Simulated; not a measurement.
Reactions of H₁₀Si₄, SMILES `[SiH3][SiH2][SiH2][SiH3]`.

Calculated with an electronic-structure code (gas phase, PBE0-D4/def2-TZVP geometries, no zero-point term in ΔE). CBS: MP2 limit from def2 TZ/QZ plus the TZ coupled-cluster correction, frozen cores. This one scheme is used for every species. DFT in def2-TZVPP. For Br, Ga, Se outer-core shells are correlated without core-valence functions, which leaves a few kJ/mol of doubt a bond. Scalar relativity is left out up to krypton. Each species was taken in one conformer, which may not be the lowest. Close contacts that the SMILES don't draw, and that count in the energies: H···Al 2.01 Å in `[AlH2][SiH2][SiH2][SiH3]`.

| reaction | PBE0-D4 (kJ/mol) | CCSD/CBS(def2) (kJ/mol) | MP2/CBS(def2) (kJ/mol) | CCSD(T)/CBS(def2) (kJ/mol) |
| --- | --- | --- | --- | --- |
| `[SiH3][SiH2][SiH2][SiH3]` + `C[O][Ga]([OH])[Br]` → `C[O][Ga]([Br])[O][SiH3]` + `[SiH3][SiH2][SiH3]` | -71 | -93 | -94 | -89 |
| `[SiH3][SiH2][SiH2][SiH3]` + HBr → `[SiH3][SiH2]Br` + `[SiH3][SiH3]` | -66 | -81 | -85 | -77 |
| `[SiH3][SiH2][SiH2][SiH3]` + `BSC(=C)Cl` → `B[SiH2][SiH2][SiH3]` + `C=C(Cl)S[SiH3]` | 75 | 64 | 66 | 67 |
| `[SiH3][SiH2][SiH2][SiH3]` + `CO[CH2][GaH2]` → `[SiH3][SiH2][CH2][GaH2]` + `CO[SiH2][SiH3]` | -158 | -180 | -190 | -177 |
| `[SiH3][SiH2][SiH2][SiH3]` + NH₃ → `N[SiH2][SiH2][SiH3]` + SiH₄ | -15 | -30 | -33 | -27 |
| `[SiH3][SiH2][SiH2][SiH3]` + `C=O` → `O=C[SiH2][SiH2][SiH3]` + SiH₄ | 32 | 24 | 22 | 24 |
| `[SiH3][SiH2][SiH2][SiH3]` + `O=C(O)[SeH]` → `O=C([SeH])O[SiH3]` + `[SiH3][SiH2][SiH3]` | -52 | -74 | -77 | -71 |
| `[SiH3][SiH2][SiH2][SiH3]` + `O[SiH3]` → `[SiH3]O[SiH2][SiH3]` + `[SiH3][SiH3]` | -65 | -87 | -85 | -82 |
| `[SiH3][SiH2][SiH2][SiH3]` + `CC=N` → `N=CC[SiH2][SiH3]` + `[SiH3][SiH3]` | 29 | 19 | 15 | 20 |
| `[SiH3][SiH2][SiH2][SiH3]` + `[AlH3]` → `[AlH2][SiH2][SiH2][SiH3]` + SiH₄ | -24 | -15 | -17 | -19 |

Largest T1 diagnostic: 0.016, for `O=C[SiH2][SiH2][SiH3]`.

Wall-clock times of runs on species here (2 to 14 atoms): PBE0-D4/def2-TZVPP single point (26 runs), 0.35 to 11 s each on 2 to 4 threads, plus one NVIDIA H100 GPU for one of the runs; PBE0-D4/def2-TZVP vibrational analysis (19 runs), 3.5 s to 9.2 min each on 2 to 4 threads, plus one NVIDIA H100 GPU for one of the runs. They ran on various AMD EPYC, Arm Neoverse and Intel Xeon processors (where recorded). Some hosts and some GPUs were shared, and the program was a development build.
